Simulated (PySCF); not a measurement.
ClCs, charge +1, doublet, at a GFN2-xTB geometry (such geometries of metal compounds can be far from the true shape) (a state made from the parent by changing its charge; the spin is typed, not shown lowest) (all electrons, no relativity).

Input for PySCF:
```python
from pyscf import gto, scf, dft

mol = gto.Mole()
mol.atom = '''
    Cs   -0.000000   -0.000000   -0.811463
    Cl    0.000000    0.000000    2.625321
'''
mol.basis = '3-21g'
mol.charge = 1
mol.spin = 1
mol.verbose = 4
mol.build()

mf = dft.UKS(mol)
mf.xc = 'b3lyp'
mf.kernel()
mf.analyze()
```

What does this run give for the HOMO energy, nuclear repulsion energy, total energy?


- HOMO energy: -13.24 eV
- nuclear repulsion energy: 143.9662 Eh
- total energy: -7990.6309 Eh

These values belong to the state on which the SCF converged, which isn't shown to be the lowest.
